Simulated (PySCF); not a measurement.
Isomers of C8H15PS.

All values: PBE0/pcSseg-1 (PySCF) at PBE0-D3(BJ)/def2-SVP geometries, gas phase, one conformer each.

Task: Rank by LUMO energy, highest first.
A. `[CH2:1]=[CH:2][P:3]1(=[CH:4][CH3:5])[CH2:6][CH2:7][S:8][CH2:9][CH2:10]1` with C1–C2–P3–C4 108°, C2–P3–C6–C7 165°, P3–C6–C7–S8 -65°, C6–C7–S8–C9 63°, C7–S8–C9–C10 -63°
B. `[CH3:1][CH:2]([CH3:3])[CH2:4][P:5]1(=[S:6])[CH2:7][CH:8]=[CH:9][CH2:10]1` with C1–C2–C4–P5 174°, C2–C4–P5–S6 -40°, C4–P5–C7–C8 -89°, P5–C7–C8–C9 -14°, C8–C9–C10–P5 14°, C4–P5–C10–C9 87°
C. `[CH2:1]=[CH:2][P@:3]([CH3:4])(=[S:5])[CH:6]1[CH2:7][CH2:8][CH2:9][CH2:10]1` with C1–C2–P3–C4 126°, C2–P3–C6–C7 61°, P3–C6–C7–C8 139°, C6–C7–C8–C9 -37°, C7–C8–C9–C10 43°, C8–C9–C10–C6 -32°
D. `[CH2:1]=[CH:2][P@@:3](=[S:4])([C:5](=[CH2:6])[CH3:7])[CH:8]([CH3:9])[CH3:10]` with C1–C2–P3–S4 0°, C2–P3–C5–C6 48°, C2–P3–C8–C9 65°

Result: B (-0.23 eV), A (-0.51 eV), C (-0.70 eV), D (-0.92 eV).

Task: Rank by HOMO–LUMO gap, lowest first.
A. `[CH2:1]=[CH:2][P@:3]([CH3:4])(=[S:5])[CH:6]1[CH2:7][CH2:8][CH2:9][CH2:10]1` with C1–C2–P3–C4 126°, C2–P3–C6–C7 61°, P3–C6–C7–C8 139°, C6–C7–C8–C9 -37°, C7–C8–C9–C10 43°, C8–C9–C10–C6 -32°
B. `[CH3:1][CH:2]([CH3:3])[CH2:4][P:5]1(=[S:6])[CH2:7][CH:8]=[CH:9][CH2:10]1` with C1–C2–C4–P5 174°, C2–C4–P5–S6 -40°, C4–P5–C7–C8 -89°, P5–C7–C8–C9 -14°, C8–C9–C10–P5 14°, C4–P5–C10–C9 87°
C. `[CH2:1]=[CH:2][P:3]1(=[CH:4][CH3:5])[CH2:6][CH2:7][S:8][CH2:9][CH2:10]1` with C1–C2–P3–C4 108°, C2–P3–C6–C7 165°, P3–C6–C7–S8 -65°, C6–C7–S8–C9 63°, C7–S8–C9–C10 -63°
D. `[CH2:1]=[CH:2][P@:3](=[S:4])(/[CH:5]=[CH:6]\[CH3:7])[CH:8]([CH3:9])[CH3:10]` with C1–C2–P3–S4 -1°, C2–P3–C5–C6 77°, C2–P3–C8–C9 174°

Result: C (4.17 eV), D (5.35 eV), A (5.59 eV), B (6.12 eV).

All values together:

| SMILES | μ (D) | HOMO (eV) | LUMO (eV) | lowest IAO charge (e) | highest IAO charge (e) | lowest Hirshfeld charge (e) | highest Hirshfeld charge (e) |
| --- | --- | --- | --- | --- | --- | --- | --- |
| C=C[P@](=S)(/C=C\C)C(C)C | 4.20 | -6.23 | -0.87 | -0.634 (S) | +1.073 (P) | -0.294 (S) | +0.348 (P) |
| CC(C)CP1(=S)CC=CC1 | 4.47 | -6.35 | -0.23 | -0.621 (S) | +1.068 (P) | -0.328 (S) | +0.354 (P) |
| CC(C)C1=CC[P@](C)(=S)C1 | 5.20 | -6.32 | -0.11 | -0.650 (C) | +1.096 (P) | -0.353 (S) | +0.350 (P) |
| C=C[P@@](=S)(C(=C)C)C(C)C | 4.18 | -6.34 | -0.92 | -0.637 (S) | +1.062 (P) | -0.292 (S) | +0.349 (P) |
| C=C[P@](C)(=S)C1CCCC1 | 4.36 | -6.29 | -0.70 | -0.646 (C/S) | +1.100 (P) | -0.312 (S) | +0.351 (P) |
| C=CP1(=CC)CCSCC1 | 1.87 | -4.68 | -0.51 | -0.753 (C) | +1.206 (P) | -0.243 (C) | +0.360 (P) |

Conformers: `[CH2:1]=[CH:2][P@:3](=[S:4])(/[CH:5]=[CH:6]\[CH3:7])[CH:8]([CH3:9])[CH3:10]` with C1–C2–P3–S4 -1°, C2–P3–C5–C6 77°, C2–P3–C8–C9 174°; `[CH3:1][CH:2]([CH3:3])[CH2:4][P:5]1(=[S:6])[CH2:7][CH:8]=[CH:9][CH2:10]1` with C1–C2–C4–P5 174°, C2–C4–P5–S6 -40°, C4–P5–C7–C8 -89°, P5–C7–C8–C9 -14°, C8–C9–C10–P5 14°, C4–P5–C10–C9 87°; `[CH3:1][CH:2]([CH3:3])[C:4]1=[CH:5][CH2:6][P@:7]([CH3:8])(=[S:9])[CH2:10]1` with C1–C2–C4–C5 123°, C4–C5–C6–P7 -16°, C5–C6–P7–C8 -84°, C6–P7–C10–C4 -21°, C2–C4–C10–P7 -164°; `[CH2:1]=[CH:2][P@@:3](=[S:4])([C:5](=[CH2:6])[CH3:7])[CH:8]([CH3:9])[CH3:10]` with C1–C2–P3–S4 0°, C2–P3–C5–C6 48°, C2–P3–C8–C9 65°; `[CH2:1]=[CH:2][P@:3]([CH3:4])(=[S:5])[CH:6]1[CH2:7][CH2:8][CH2:9][CH2:10]1` with C1–C2–P3–C4 126°, C2–P3–C6–C7 61°, P3–C6–C7–C8 139°, C6–C7–C8–C9 -37°, C7–C8–C9–C10 43°, C8–C9–C10–C6 -32°; `[CH2:1]=[CH:2][P:3]1(=[CH:4][CH3:5])[CH2:6][CH2:7][S:8][CH2:9][CH2:10]1` with C1–C2–P3–C4 108°, C2–P3–C6–C7 165°, P3–C6–C7–S8 -65°, C6–C7–S8–C9 63°, C7–S8–C9–C10 -63°.

Run times: 6 timed runs behind this (PBE0/pcSseg-1 NMR shielding; inputs of 25 atoms) took 53 s to 2.8 min of wall time each (median 79 s), on one thread of various Arm Neoverse and Intel Xeon processors (where recorded). Some hosts were shared with other jobs, which can slow a run.
